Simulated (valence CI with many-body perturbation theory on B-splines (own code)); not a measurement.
**Questions on Th⁵¹⁺**

Computed by valence CI with perturbative core correlation (CI+MBPT): three valence electrons over a frozen Dirac-Fock core [Kr], a basis of 9 s, 9 p, 10 d, 8 f, 5 g, 3 h, 1 i functions for each j, with the one-electron correlation potential Σ1 (screened to all orders), the two-electron term Σ2, the three-electron term Σ3, Breit, model QED; selected single and double excitations, second order for the rest (own B-spline code, finite nucleus).

The last digits are not significant, and no measured levels were compared; by estimate large intervals hold to a few tenths of a per cent, small ones and those within an open d or f shell to about a per cent. Only levels of the ground parity were solved; by the run's estimate the other parity begins above the list, which can be wrong where configurations are misplaced.

Levels are named by their leading jj configuration (3d3/2^4 stands for four electrons in 3d with j = 3/2), which in mixed levels can hold well under half, so a name can repeat and another be missing.

Rates and lifetimes use the calculated energies. Strong lines usually hold to 10 to 20 %, long lifetimes can be off by a factor of two.

What is the ground level?

(4d3/2^3) J=3/2, composition 41 % 4d³ ²D + 41 % 4d³ ⁴F + 12 % 4d³ ²P, g = 0.744.

What is the ionisation energy?

2937.3 eV; NIST lists 2935 ± 4 eV (theoretical).

How well does LS coupling describe the low levels?

Among the lowest 19 levels the leading LS term, summed over configurations, holds 57 % on average. For single configurations the figures are 57 % in LS and 99 % in jj coupling. Terms mix most in the J = 3/2 level at 50.86 eV, where the leading one holds 38 %.

Cost: the calculation behind this needed 92 s on one thread of Intel Xeon Platinum 8375C (Ice Lake). The host was shared, so the time is rough.
